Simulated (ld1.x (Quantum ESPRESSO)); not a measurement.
## Scattering properties, PAW potential for Ca (Z = 20)

```json
{
  "Element": "Ca (Z = 20)",
  "Generator": "ld1.x (Quantum ESPRESSO) 7.5",
  "Type": "PAW",
  "Functional": "LDA (PZ)",
  "Relativity": "scalar-relativistic",
  "Frozen core": "[Ne]",
  "Valence charge": "10",
  "Reference configuration": "3s2 3p6 3d0 4s1.5 4p0.5",
  "Partial waves": "3s (bound): rcut 1.55, rcutus 1.85 bohr; 4s (bound): rcut 1.55, rcutus 1.85 bohr; 3p (bound): rcut 1.75, rcutus 1.90 bohr; 4p (bound): rcut 1.75, rcutus 1.90 bohr; 3d (bound, empty): rcut 2.20, rcutus 3.00 bohr; 3d channel at 5.1 Ry: rcut 2.20, rcutus 3.00 bohr",
  "Local potential": "all-electron potential smoothed inside 1.70 bohr (lloc = -1)",
  "Core correction": "a·sin(br)/r model core inside 1.40 bohr",
  "Augmentation charge": "BESSEL, radius 1.75 bohr"
}
```

The phase is arctan(r·u′/u) with u = r·R(r), unwrapped; energies in Ry, scanned from -5 to 5 Ry. A pole is an energy at which the radial function vanishes at the test radius. The pseudo phase is shifted by a multiple of π to meet the all-electron one at the reference energy, and phase errors are pseudo minus all-electron; the curves can meet again beyond the range given. Levels narrower than the energy grid can be missing from the lists of poles.

Task: For each channel, where are the poles, and over which energies does the pseudopotential scatter like the atom?

Result:

| channel | radius (bohr) | reference energy (Ry) | poles, all-electron | poles, pseudo | unbroken range about the reference energy with phases within 0.05 rad | phase error 1 Ry above the reference energy (rad) |
| --- | --- | --- | --- | --- | --- | --- |
| s | 3.23 | -0.31 | -3.48, 1.23 | -3.48, 1.23 | below 3.5 | +0.000 |
| p | 3.23 | -0.13 | -2.08, 1.92 | -2.08, 1.70, 3.83 | below 1.9 | -0.013 |
| d | 3.23 | -0.20 | 0.03, 3.03 | 0.07, 3.62 | -0.3 to 0.1 | +0.257 |

The ghost test of this file was not conclusive. Its overlap operator is not positive definite in a basis up to 400 Ry (lowest eigenvalue p -0.02), so the file is unfit for use: the generalised eigenproblem breaks down once the basis is large enough, and its test numbers describe a broken file.

Phases in the p channel:

```json
{"E (Ry)": "-5.00", "all-electron": "1.425", "pseudo": "1.425"}
{"E (Ry)": "-4.74", "all-electron": "1.420", "pseudo": "1.420"}
{"E (Ry)": "-4.48", "all-electron": "1.415", "pseudo": "1.415"}
{"E (Ry)": "-4.22", "all-electron": "1.409", "pseudo": "1.409"}
{"E (Ry)": "-3.96", "all-electron": "1.403", "pseudo": "1.403"}
{"E (Ry)": "-3.70", "all-electron": "1.396", "pseudo": "1.396"}
{"E (Ry)": "-3.44", "all-electron": "1.388", "pseudo": "1.387"}
{"E (Ry)": "-3.18", "all-electron": "1.377", "pseudo": "1.377"}
{"E (Ry)": "-2.92", "all-electron": "1.365", "pseudo": "1.365"}
{"E (Ry)": "-2.66", "all-electron": "1.347", "pseudo": "1.346"}
{"E (Ry)": "-2.40", "all-electron": "1.311", "pseudo": "1.310"}
{"E (Ry)": "-2.14", "all-electron": "0.244", "pseudo": "0.244"}
{"E (Ry)": "-1.88", "all-electron": "-1.761", "pseudo": "-1.761"}
{"E (Ry)": "-1.62", "all-electron": "-1.808", "pseudo": "-1.809"}
{"E (Ry)": "-1.36", "all-electron": "-1.844", "pseudo": "-1.845"}
{"E (Ry)": "-1.10", "all-electron": "-1.885", "pseudo": "-1.886"}
{"E (Ry)": "-0.84", "all-electron": "-1.940", "pseudo": "-1.941"}
{"E (Ry)": "-0.58", "all-electron": "-2.024", "pseudo": "-2.024"}
{"E (Ry)": "-0.32", "all-electron": "-2.167", "pseudo": "-2.167"}
{"E (Ry)": "-0.06", "all-electron": "-2.464", "pseudo": "-2.464"}
{"E (Ry)": "0.20", "all-electron": "-3.134", "pseudo": "-3.137"}
{"E (Ry)": "0.46", "all-electron": "-3.919", "pseudo": "-3.929"}
{"E (Ry)": "0.72", "all-electron": "-4.302", "pseudo": "-4.313"}
{"E (Ry)": "0.98", "all-electron": "-4.478", "pseudo": "-4.492"}
{"E (Ry)": "1.24", "all-electron": "-4.577", "pseudo": "-4.595"}
{"E (Ry)": "1.50", "all-electron": "-4.641", "pseudo": "-4.666"}
{"E (Ry)": "1.76", "all-electron": "-4.689", "pseudo": "-4.726"}
{"E (Ry)": "2.02", "all-electron": "-4.727", "pseudo": "-4.790"}
{"E (Ry)": "2.28", "all-electron": "-4.761", "pseudo": "-4.885"}
{"E (Ry)": "2.54", "all-electron": "-4.794", "pseudo": "-5.161"}
{"E (Ry)": "2.80", "all-electron": "-4.829", "pseudo": "-7.069"}
{"E (Ry)": "3.06", "all-electron": "-4.869", "pseudo": "-7.643"}
{"E (Ry)": "3.32", "all-electron": "-4.920", "pseudo": "-7.761"}
{"E (Ry)": "3.58", "all-electron": "-4.993", "pseudo": "-7.818"}
{"E (Ry)": "3.84", "all-electron": "-5.115", "pseudo": "-7.855"}
{"E (Ry)": "4.10", "all-electron": "-5.368", "pseudo": "-7.883"}
{"E (Ry)": "4.36", "all-electron": "-6.015", "pseudo": "-7.909"}
{"E (Ry)": "4.62", "all-electron": "-6.943", "pseudo": "-7.933"}
{"E (Ry)": "4.88", "all-electron": "-7.368", "pseudo": "-7.958"}
```

The run behind this took 2 s of wall time on one thread (processor not recorded).
